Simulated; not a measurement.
Molecular dynamics of FGe2H7S

input.yaml

```yaml
crystal:
  periodic: [false, false, false]
  atoms:
    - { symbol: Ge, position_ang: [-0.367518, 0.114197, 0.020329] }
    - { symbol: Ge, position_ang: [-0.056877, -0.004702, 2.748035] }
    - { symbol: H, position_ang: [-1.206103, -0.144573, 3.751515] }
    - { symbol: H, position_ang: [0.857651, -1.221321, 2.800885] }
    - { symbol: H, position_ang: [0.677029, 1.315265, 2.939349] }
    - { symbol: F, position_ang: [1.37916, 0.205183, 0.36852] }
    - { symbol: H, position_ang: [-0.605176, 1.50645, -0.520183] }
    - { symbol: H, position_ang: [-0.395841, -1.200829, -0.727385] }
    - { symbol: S, position_ang: [-2.946141, -0.048749, 0.471848] }
    - { symbol: H, position_ang: [-2.95844, -1.387728, 0.566673] }
    - { symbol: H, position_ang: [-1.387042, -0.005994, 1.447014] }
basis:
  gaussian: { orbitals: def2-SVP }
hamiltonian:
  xc: { name: BHLYP }
md:
  timestep: 0.5
  n_steps: 200
  ensemble: nve
  temperature: 300.0
  initial_velocities: maxwell_boltzmann
  seed: 2337
```

Command:

```bash
$ dft run input.yaml --threads 4 --pin off --max-ram 5120MiB --backend cpu --events-out ev --progress --plain --runs-dir out
```

It starts at the highest image of a converged band. Of that band: Neighbouring images differ by up to 2.1 eV, so the band resolves the path poorly. A vibrational analysis at the climbing image gives one clearly imaginary mode, 1215i cm⁻¹: a first-order saddle point.

Output, in part (one step line in 3, the closing report, with atoms numbered from 0):

```
md step     0: t =     0.00 fs  T =   300.0 K  F+E_penalty+E_count = -126679.08118931 eV  E_kin = 0.349002 eV  conserved = -126678.73218732 eV  (28 SCF iters)
md step     3: t =     1.50 fs  T =   262.6 K  F+E_penalty+E_count = -126679.03716692 eV  E_kin = 0.305473 eV  conserved = -126678.73169354 eV  (32 SCF iters)
md step     6: t =     3.00 fs  T =   200.5 K  F+E_penalty+E_count = -126678.96431745 eV  E_kin = 0.233302 eV  conserved = -126678.73101499 eV  (33 SCF iters)
md step     9: t =     4.50 fs  T =   183.8 K  F+E_penalty+E_count = -126678.94506351 eV  E_kin = 0.213859 eV  conserved = -126678.73120412 eV  (33 SCF iters)
md step    12: t =     6.00 fs  T =   196.4 K  F+E_penalty+E_count = -126678.96014731 eV  E_kin = 0.228432 eV  conserved = -126678.73171484 eV  (33 SCF iters)
md step    15: t =     7.50 fs  T =   184.5 K  F+E_penalty+E_count = -126678.94637263 eV  E_kin = 0.214646 eV  conserved = -126678.73172698 eV  (33 SCF iters)
md step    18: t =     9.00 fs  T =   145.1 K  F+E_penalty+E_count = -126678.90006163 eV  E_kin = 0.168748 eV  conserved = -126678.73131335 eV  (34 SCF iters)
md step    21: t =    10.50 fs  T =   124.2 K  F+E_penalty+E_count = -126678.87542196 eV  E_kin = 0.144498 eV  conserved = -126678.73092393 eV  (27 SCF iters)
md step    24: t =    12.00 fs  T =   165.7 K  F+E_penalty+E_count = -126678.92364505 eV  E_kin = 0.192709 eV  conserved = -126678.73093596 eV  (34 SCF iters)
md step    27: t =    13.50 fs  T =   270.5 K  F+E_penalty+E_count = -126679.04575641 eV  E_kin = 0.314635 eV  conserved = -126678.73112154 eV  (33 SCF iters)
md step    30: t =    15.00 fs  T =   421.3 K  F+E_penalty+E_count = -126679.22131066 eV  E_kin = 0.490145 eV  conserved = -126678.73116520 eV  (32 SCF iters)
md step    33: t =    16.50 fs  T =   609.2 K  F+E_penalty+E_count = -126679.44104885 eV  E_kin = 0.708752 eV  conserved = -126678.73229720 eV  (31 SCF iters)
md step    36: t =    18.00 fs  T =   707.9 K  F+E_penalty+E_count = -126679.55992293 eV  E_kin = 0.823558 eV  conserved = -126678.73636499 eV  (31 SCF iters)
md step    39: t =    19.50 fs  T =   500.0 K  F+E_penalty+E_count = -126679.31156777 eV  E_kin = 0.581680 eV  conserved = -126678.72988775 eV  (31 SCF iters)
md step    42: t =    21.00 fs  T =   670.0 K  F+E_penalty+E_count = -126679.51098681 eV  E_kin = 0.779458 eV  conserved = -126678.73152865 eV  (31 SCF iters)
md step    45: t =    22.50 fs  T =  1066.1 K  F+E_penalty+E_count = -126679.97850434 eV  E_kin = 1.240244 eV  conserved = -126678.73826001 eV  (31 SCF iters)
md step    48: t =    24.00 fs  T =   960.1 K  F+E_penalty+E_count = -126679.84996778 eV  E_kin = 1.116945 eV  conserved = -126678.73302250 eV  (32 SCF iters)
md step    51: t =    25.50 fs  T =   753.5 K  F+E_penalty+E_count = -126679.60670331 eV  E_kin = 0.876578 eV  conserved = -126678.73012547 eV  (32 SCF iters)
md step    54: t =    27.00 fs  T =   792.7 K  F+E_penalty+E_count = -126679.65198646 eV  E_kin = 0.922168 eV  conserved = -126678.72981852 eV  (32 SCF iters)
md step    57: t =    28.50 fs  T =  1121.4 K  F+E_penalty+E_count = -126680.03629178 eV  E_kin = 1.304604 eV  conserved = -126678.73168790 eV  (31 SCF iters)
md step    60: t =    30.00 fs  T =  1514.2 K  F+E_penalty+E_count = -126680.49723409 eV  E_kin = 1.761485 eV  conserved = -126678.73574886 eV  (31 SCF iters)
md step    63: t =    31.50 fs  T =  1555.4 K  F+E_penalty+E_count = -126680.54536980 eV  E_kin = 1.809451 eV  conserved = -126678.73591929 eV  (31 SCF iters)
md step    66: t =    33.00 fs  T =  1373.0 K  F+E_penalty+E_count = -126680.32446011 eV  E_kin = 1.597216 eV  conserved = -126678.72724401 eV  (31 SCF iters)
md step    69: t =    34.50 fs  T =  1604.7 K  F+E_penalty+E_count = -126680.60218901 eV  E_kin = 1.866781 eV  conserved = -126678.73540758 eV  (26 SCF iters)
md step    72: t =    36.00 fs  T =  1665.4 K  F+E_penalty+E_count = -126680.67236805 eV  E_kin = 1.937470 eV  conserved = -126678.73489772 eV  (25 SCF iters)
md step    75: t =    37.50 fs  T =  1456.2 K  F+E_penalty+E_count = -126680.42583578 eV  E_kin = 1.694051 eV  conserved = -126678.73178432 eV  (26 SCF iters)
md step    78: t =    39.00 fs  T =  1297.2 K  F+E_penalty+E_count = -126680.23966486 eV  E_kin = 1.509075 eV  conserved = -126678.73058983 eV  (26 SCF iters)
md step    81: t =    40.50 fs  T =  1343.2 K  F+E_penalty+E_count = -126680.29312936 eV  E_kin = 1.562556 eV  conserved = -126678.73057338 eV  (26 SCF iters)
md step    84: t =    42.00 fs  T =  1586.6 K  F+E_penalty+E_count = -126680.57830462 eV  E_kin = 1.845766 eV  conserved = -126678.73253854 eV  (26 SCF iters)
md step    87: t =    43.50 fs  T =  1782.7 K  F+E_penalty+E_count = -126680.81080960 eV  E_kin = 2.073865 eV  conserved = -126678.73694495 eV  (25 SCF iters)
md step    90: t =    45.00 fs  T =  1588.7 K  F+E_penalty+E_count = -126680.57970204 eV  E_kin = 1.848234 eV  conserved = -126678.73146809 eV  (25 SCF iters)
md step    93: t =    46.50 fs  T =  1567.4 K  F+E_penalty+E_count = -126680.55380669 eV  E_kin = 1.823430 eV  conserved = -126678.73037689 eV  (25 SCF iters)
md step    96: t =    48.00 fs  T =  1793.8 K  F+E_penalty+E_count = -126680.82380930 eV  E_kin = 2.086842 eV  conserved = -126678.73696769 eV  (26 SCF iters)
md step    99: t =    49.50 fs  T =  1650.6 K  F+E_penalty+E_count = -126680.65267159 eV  E_kin = 1.920181 eV  conserved = -126678.73249015 eV  (26 SCF iters)
md step   102: t =    51.00 fs  T =  1461.2 K  F+E_penalty+E_count = -126680.43032275 eV  E_kin = 1.699893 eV  conserved = -126678.73042930 eV  (26 SCF iters)
md step   105: t =    52.50 fs  T =  1476.6 K  F+E_penalty+E_count = -126680.44844360 eV  E_kin = 1.717734 eV  conserved = -126678.73070980 eV  (26 SCF iters)
md step   108: t =    54.00 fs  T =  1678.5 K  F+E_penalty+E_count = -126680.68451814 eV  E_kin = 1.952619 eV  conserved = -126678.73189894 eV  (26 SCF iters)
md step   111: t =    55.50 fs  T =  1906.5 K  F+E_penalty+E_count = -126680.95314839 eV  E_kin = 2.217887 eV  conserved = -126678.73526118 eV  (25 SCF iters)
md step   114: t =    57.00 fs  T =  1828.3 K  F+E_penalty+E_count = -126680.86254147 eV  E_kin = 2.126926 eV  conserved = -126678.73561514 eV  (25 SCF iters)
md step   117: t =    58.50 fs  T =  1615.9 K  F+E_penalty+E_count = -126680.60676139 eV  E_kin = 1.879834 eV  conserved = -126678.72692702 eV  (25 SCF iters)
md step   120: t =    60.00 fs  T =  1896.5 K  F+E_penalty+E_count = -126680.94314211 eV  E_kin = 2.206269 eV  conserved = -126678.73687271 eV  (26 SCF iters)
md step   123: t =    61.50 fs  T =  1910.7 K  F+E_penalty+E_count = -126680.95810614 eV  E_kin = 2.222849 eV  conserved = -126678.73525665 eV  (26 SCF iters)
md step   126: t =    63.00 fs  T =  1610.3 K  F+E_penalty+E_count = -126680.60460708 eV  E_kin = 1.873326 eV  conserved = -126678.73128152 eV  (30 SCF iters)
md step   129: t =    64.50 fs  T =  1410.4 K  F+E_penalty+E_count = -126680.37085038 eV  E_kin = 1.640806 eV  conserved = -126678.73004416 eV  (30 SCF iters)
md step   132: t =    66.00 fs  T =  1472.8 K  F+E_penalty+E_count = -126680.44398825 eV  E_kin = 1.713342 eV  conserved = -126678.73064665 eV  (29 SCF iters)
md step   135: t =    67.50 fs  T =  1718.2 K  F+E_penalty+E_count = -126680.73229622 eV  E_kin = 1.998801 eV  conserved = -126678.73349513 eV  (26 SCF iters)
md step   138: t =    69.00 fs  T =  1814.2 K  F+E_penalty+E_count = -126680.84804439 eV  E_kin = 2.110565 eV  conserved = -126678.73747955 eV  (25 SCF iters)
md step   141: t =    70.50 fs  T =  1502.4 K  F+E_penalty+E_count = -126680.47743819 eV  E_kin = 1.747798 eV  conserved = -126678.72963983 eV  (25 SCF iters)
md step   144: t =    72.00 fs  T =  1513.1 K  F+E_penalty+E_count = -126680.49178176 eV  E_kin = 1.760293 eV  conserved = -126678.73148843 eV  (25 SCF iters)
md step   147: t =    73.50 fs  T =  1732.1 K  F+E_penalty+E_count = -126680.75170423 eV  E_kin = 2.015073 eV  conserved = -126678.73663099 eV  (25 SCF iters)
md step   150: t =    75.00 fs  T =  1587.5 K  F+E_penalty+E_count = -126680.57972899 eV  E_kin = 1.846830 eV  conserved = -126678.73289939 eV  (25 SCF iters)
md step   153: t =    76.50 fs  T =  1358.7 K  F+E_penalty+E_count = -126680.31166688 eV  E_kin = 1.580599 eV  conserved = -126678.73106762 eV  (26 SCF iters)
md step   156: t =    78.00 fs  T =  1278.4 K  F+E_penalty+E_count = -126680.21745759 eV  E_kin = 1.487156 eV  conserved = -126678.73030167 eV  (26 SCF iters)
md step   159: t =    79.50 fs  T =  1435.0 K  F+E_penalty+E_count = -126680.40052805 eV  E_kin = 1.669379 eV  conserved = -126678.73114910 eV  (26 SCF iters)
md step   162: t =    81.00 fs  T =  1705.5 K  F+E_penalty+E_count = -126680.71942696 eV  E_kin = 1.984074 eV  conserved = -126678.73535262 eV  (25 SCF iters)
md step   165: t =    82.50 fs  T =  1681.2 K  F+E_penalty+E_count = -126680.69122564 eV  E_kin = 1.955753 eV  conserved = -126678.73547313 eV  (25 SCF iters)
md step   168: t =    84.00 fs  T =  1514.1 K  F+E_penalty+E_count = -126680.48901954 eV  E_kin = 1.761387 eV  conserved = -126678.72763265 eV  (25 SCF iters)
md step   171: t =    85.50 fs  T =  1766.7 K  F+E_penalty+E_count = -126680.79155979 eV  E_kin = 2.055321 eV  conserved = -126678.73623912 eV  (25 SCF iters)
md step   174: t =    87.00 fs  T =  1794.3 K  F+E_penalty+E_count = -126680.82156542 eV  E_kin = 2.087380 eV  conserved = -126678.73418508 eV  (25 SCF iters)
md step   177: t =    88.50 fs  T =  1619.2 K  F+E_penalty+E_count = -126680.61499064 eV  E_kin = 1.883730 eV  conserved = -126678.73126074 eV  (26 SCF iters)
md step   180: t =    90.00 fs  T =  1551.4 K  F+E_penalty+E_count = -126680.53542025 eV  E_kin = 1.804768 eV  conserved = -126678.73065228 eV  (26 SCF iters)
md step   183: t =    91.50 fs  T =  1678.8 K  F+E_penalty+E_count = -126680.68403096 eV  E_kin = 1.953008 eV  conserved = -126678.73102344 eV  (27 SCF iters)
md step   186: t =    93.00 fs  T =  1944.6 K  F+E_penalty+E_count = -126680.99539843 eV  E_kin = 2.262190 eV  conserved = -126678.73320882 eV  (25 SCF iters)
md step   189: t =    94.50 fs  T =  2084.8 K  F+E_penalty+E_count = -126681.16231443 eV  E_kin = 2.425310 eV  conserved = -126678.73700398 eV  (25 SCF iters)
md step   192: t =    96.00 fs  T =  1850.2 K  F+E_penalty+E_count = -126680.88237990 eV  E_kin = 2.152388 eV  conserved = -126678.72999165 eV  (25 SCF iters)
md step   195: t =    97.50 fs  T =  1889.6 K  F+E_penalty+E_count = -126680.93002261 eV  E_kin = 2.198193 eV  conserved = -126678.73182914 eV  (25 SCF iters)
md step   198: t =    99.00 fs  T =  2072.2 K  F+E_penalty+E_count = -126681.14781382 eV  E_kin = 2.410716 eV  conserved = -126678.73709787 eV  (25 SCF iters)
md step   200: t =   100.00 fs  T =  1946.2 K  F+E_penalty+E_count = -126680.99838069 eV  E_kin = 2.264071 eV  conserved = -126678.73430985 eV  (25 SCF iters)
Total energy: -126680.99857881 eV, -4655.4408303064 hartree
Atom 0 at     0.228376     0.148490     0.234187 Å, force     0.015867     0.429113     0.402060 eV/Å
Atom 1 at    -0.150521    -0.004498     2.669921 Å, force    -0.950607    -0.424584    -0.829254 eV/Å
Atom 2 at    -1.706813    -0.353555     2.500163 Å, force     1.019472     0.159712     0.256513 eV/Å
Atom 3 at     0.579223    -1.153411     3.339999 Å, force     0.099905    -0.092371     0.158119 eV/Å
Atom 4 at    -0.056824     1.287538     3.448538 Å, force     0.188487     0.256410     0.114942 eV/Å
Atom 5 at     1.832267     0.277222    -0.506102 Å, force    -0.924560     0.078918     0.528613 eV/Å
Atom 6 at    -0.662815     1.385059    -0.119974 Å, force     0.535853    -0.306962    -0.302066 eV/Å
Atom 7 at    -0.391363    -1.124949    -0.325358 Å, force     0.065441    -0.107708    -0.272790 eV/Å
Atom 8 at    -4.206888    -0.194495     0.730755 Å, force     0.828336     1.747561    -0.655890 eV/Å
Atom 9 at    -3.931131    -1.181076    -0.110217 Å, force     0.155367    -0.239745    -0.359330 eV/Å
Atom 10 at    -3.478329     0.793849    -0.006276 Å, force    -1.033561    -1.500344     0.959083 eV/Å
Dipole moment:    -0.254581    -0.052914     0.077044 e Å
```

All steps were run. The conserved energy stayed within 0.58 meV per atom of its start (net change -0.19 meV per atom), so the integration is sound. The kinetic energy rose, since the run started high on the potential surface and went downhill. It ends in pieces (FGe2H5 + H2S), so much of that is their flight and rotation, not heat. A run of 0.1 ps of so small a system gives no equilibrium averages. The orbitals stay closed-shell, which can raise the energy where a bond breaks towards radicals; this wasn't checked here.

Between its relaxed ends the band would form Ge1–S9, Ge2–H11 and break Ge1–Ge2, S9–H11. These pairs go: Ge1–S9 2.62 → 4.48 Å, Ge2–H11 1.86 → 4.34 Å, Ge1–Ge2 2.75 → 2.47 Å, S9–H11 1.84 → 1.43 Å. In the last frame they stand as before the step (other bonds may differ from the relaxed reactants and products). Also parted: Ge1–H11 1.76 → 3.77 Å. It ends as FGe2H5 + H2S. Pairs count as bonded within 1.25 times the sum of covalent radii (0.12 Å more for H–H).

Last frame:

```xyz
11
Properties=species:S:1:pos:R:3
Ge 0.228 0.148 0.234
Ge -0.150 -0.004 2.670
H -1.707 -0.354 2.500
H 0.579 -1.153 3.340
H -0.057 1.288 3.449
F 1.832 0.277 -0.506
H -0.663 1.385 -0.120
H -0.391 -1.125 -0.325
S -4.207 -0.195 0.731
H -3.931 -1.181 -0.110
H -3.478 0.794 -0.006
```

The run took 12 min on 4 threads of Intel(R) Xeon(R) Platinum 8259CL CPU @ 2.50GHz (Skylake/Cascade Lake) (shared host), peak memory 0.41 GiB.
